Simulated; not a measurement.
Program: an electronic-structure code.

The input (input.yaml):

```yaml
crystal:
  periodic: [false, false, false]
  atoms:
    - { symbol: O, position_ang: [-1.151635, -0.062546, 0.94226] }
    - { symbol: Si, position_ang: [0.363795, -0.02608, 0.316396] }
    - { symbol: F, position_ang: [1.285749, -1.179005, 0.965439] }
    - { symbol: S, position_ang: [0.460256, -0.410155, -1.768649] }
    - { symbol: Cl, position_ang: [1.119329, 1.793188, 0.84937] }
    - { symbol: H, position_ang: [-1.691167, -0.832412, 0.71992] }
    - { symbol: H, position_ang: [-0.325126, 0.649011, -2.070336] }
basis:
  gaussian: { orbitals: def2-SVP }
hamiltonian:
  xc: r2scan
md:
  timestep: 0.5
  n_steps: 25
  ensemble: nvt_langevin
  initial_velocities: maxwell_boltzmann
  seed: 258990
  masses: [{ species: H, mass: 2.014 }]
scf:
  lower_state_search: "off"
```

Run as:

```bash
$ dft run input.yaml --threads 2 --pin off --max-ram 3072MiB --backend cpu --events-out ev --progress --plain --runs-dir out
```

Task: Does this input run?

Result: The program refused the input.

```
Error: invalid value for `md.temperature`: is required — the nvt_* ensembles, npt_langevin and the maxwell_boltzmann velocity draw need a target temperature in K
```

Time and hardware: the r2SCAN/def2-SVP dynamics run behind this (7 atoms in its input) lasted 0.04 s of wall time on 2 threads of Arm Neoverse N1. The host was shared with other jobs. The program was a development build.
